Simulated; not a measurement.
## Molecular dynamics of BCl2FH2O

Input file:

```yaml
crystal:
  periodic: [false, false, false]
  atoms:
    - { symbol: B, position_ang: [0.061409, -0.3453, -0.09721] }
    - { symbol: F, position_ang: [0.019176, 0.108921, 1.494766] }
    - { symbol: Cl, position_ang: [1.564473, 0.274091, -0.807787] }
    - { symbol: Cl, position_ang: [-1.492654, 0.101441, -0.863398] }
    - { symbol: O, position_ang: [0.116866, -1.732842, 0.415466] }
    - { symbol: H, position_ang: [-0.65588, -2.254416, 0.168475] }
    - { symbol: H, position_ang: [0.02841, -1.005494, 1.46429] }
basis:
  gaussian: { orbitals: def2-SVPD }
hamiltonian:
  xc: pbe0
  dispersion: d4
md:
  timestep: 0.5
  n_steps: 200
  ensemble: nve
  temperature: 100.0
  initial_velocities: maxwell_boltzmann
  seed: 7917
```

Command:

```bash
$ dft run input.yaml --threads 4 --pin off --max-ram 5120MiB --backend cpu --events-out ev --progress --plain --runs-dir out
```

It starts at the highest image of a converged band, a first-order saddle point between two minima.

Output, in part (step lines, the closing report, with atoms numbered from 0):

```
md step     0: t =     0.00 fs  T =   100.0 K  F+E_penalty+E_count = -30496.29437333 eV  E_kin = 0.064630 eV  conserved = -30496.22974333 eV  (26 SCF iters)
md step     1: t =     0.50 fs  T =    94.7 K  F+E_penalty+E_count = -30496.29087039 eV  E_kin = 0.061234 eV  conserved = -30496.22963659 eV  (30 SCF iters)
md step     2: t =     1.00 fs  T =    81.2 K  F+E_penalty+E_count = -30496.28187689 eV  E_kin = 0.052461 eV  conserved = -30496.22941637 eV  (30 SCF iters)
md step     3: t =     1.50 fs  T =    64.3 K  F+E_penalty+E_count = -30496.27075162 eV  E_kin = 0.041569 eV  conserved = -30496.22918290 eV  (30 SCF iters)
md step     4: t =     2.00 fs  T =    49.7 K  F+E_penalty+E_count = -30496.26112969 eV  E_kin = 0.032111 eV  conserved = -30496.22901830 eV  (30 SCF iters)
md step     5: t =     2.50 fs  T =    41.2 K  F+E_penalty+E_count = -30496.25559943 eV  E_kin = 0.026630 eV  conserved = -30496.22896992 eV  (30 SCF iters)
md step     6: t =     3.00 fs  T =    40.0 K  F+E_penalty+E_count = -30496.25492727 eV  E_kin = 0.025882 eV  conserved = -30496.22904562 eV  (30 SCF iters)
md step     7: t =     3.50 fs  T =    44.4 K  F+E_penalty+E_count = -30496.25793261 eV  E_kin = 0.028720 eV  conserved = -30496.22921277 eV  (30 SCF iters)
[... lines left out ...]
Total energy: -30496.45212100 eV, -1120.7239442091 hartree
Atom 0 at     0.010774     0.389656    -0.027324 Å, force     0.470938    -0.103555     4.194549 eV/Å
Atom 1 at     0.008103     0.708955     1.400258 Å, force    -0.169876    -0.586994    -3.888289 eV/Å
Atom 2 at     1.623878     0.226425    -0.696730 Å, force    -0.603690     0.314128    -0.199644 eV/Å
Atom 3 at    -1.522136     0.014988    -0.748479 Å, force     0.240042     0.465143    -0.191030 eV/Å
Atom 4 at     0.034806    -2.491341     0.117062 Å, force     3.740145     0.932400     2.318145 eV/Å
Atom 5 at    -0.561361    -2.835858    -0.472494 Å, force    -2.100718    -1.472810    -2.382259 eV/Å
Atom 6 at     0.935699    -2.859364    -0.073960 Å, force    -1.576841     0.451687     0.148528 eV/Å
Dipole moment:     0.065747    -0.365538    -0.471286 e Å
```

The steps, from the saved trajectory:

```
time (fs)  T (K)  potential energy less start (eV)  conserved less start (meV/atom)
      0.0    100                             0.000                             0.00
      3.0     40                             0.039                             0.10
      6.0     42                             0.038                             0.10
      9.0     84                             0.010                             0.02
     12.0     74                             0.017                             0.10
     15.0    202                            -0.065                             0.12
     18.0    380                            -0.181                            -0.02
     21.0    733                            -0.410                            -0.13
     24.0    963                            -0.557                             0.18
     27.0   1456                            -0.879                            -0.33
     30.0   1351                            -0.811                            -0.28
     33.0    800                            -0.451                             0.28
     36.0   1079                            -0.635                            -0.22
     39.0   1395                            -0.840                            -0.42
     42.0   1090                            -0.639                             0.08
     45.0    831                            -0.473                            -0.01
     48.0    800                            -0.454                            -0.26
     51.0    843                            -0.480                             0.01
     54.0   1033                            -0.602                             0.12
     57.0   1076                            -0.632                            -0.17
     60.0    713                            -0.397                            -0.08
     63.0    628                            -0.340                             0.21
     66.0    958                            -0.554                             0.05
     69.0    979                            -0.570                            -0.17
     72.0    671                            -0.369                            -0.02
     75.0    478                            -0.243                             0.21
     78.0    751                            -0.421                            -0.05
     81.0   1120                            -0.662                            -0.41
     84.0    876                            -0.503                            -0.14
     87.0    458                            -0.230                             0.18
     90.0    826                            -0.471                            -0.32
     93.0   1006                            -0.588                            -0.28
     96.0    640                            -0.348                             0.17
     99.0    440                            -0.220                             0.03
```

The run went to its last step. The conserved energy stayed within 0.42 meV per atom of its start (net change 0.3 meV per atom), so the integration is sound. The kinetic energy rose, since the run started high on the potential surface and went downhill. It ends in pieces (BCl2F + H2O), so much of that is their flight and rotation, not heat. A run of 0.1 ps of so small a system gives no equilibrium averages. The orbitals stay closed-shell, which can raise the energy where a bond breaks towards radicals; this wasn't checked here.

Between its relaxed ends the band would form F2–H7 and break B1–F2, O5–H7. These pairs go: F2–H7 1.11 → 3.97 Å, B1–F2 1.66 → 1.46 Å, O5–H7 1.28 → 0.99 Å. In the last frame they stand as before the step (other bonds may differ from the relaxed reactants and products). Also parted: B1–O5 1.48 → 2.88 Å. It ends as BCl2F + H2O. Pairs count as bonded within 1.25 times the sum of covalent radii (0.12 Å more for H–H).

Last frame:

```xyz
7
Properties=species:S:1:pos:R:3
B 0.011 0.390 -0.027
F 0.008 0.709 1.400
Cl 1.624 0.226 -0.697
Cl -1.522 0.015 -0.749
O 0.035 -2.491 0.117
H -0.561 -2.836 -0.472
H 0.936 -2.859 -0.074
```

The run took 6.9 min on 4 threads of Arm Neoverse V1, with other jobs on the host, peak memory 0.38 GiB.
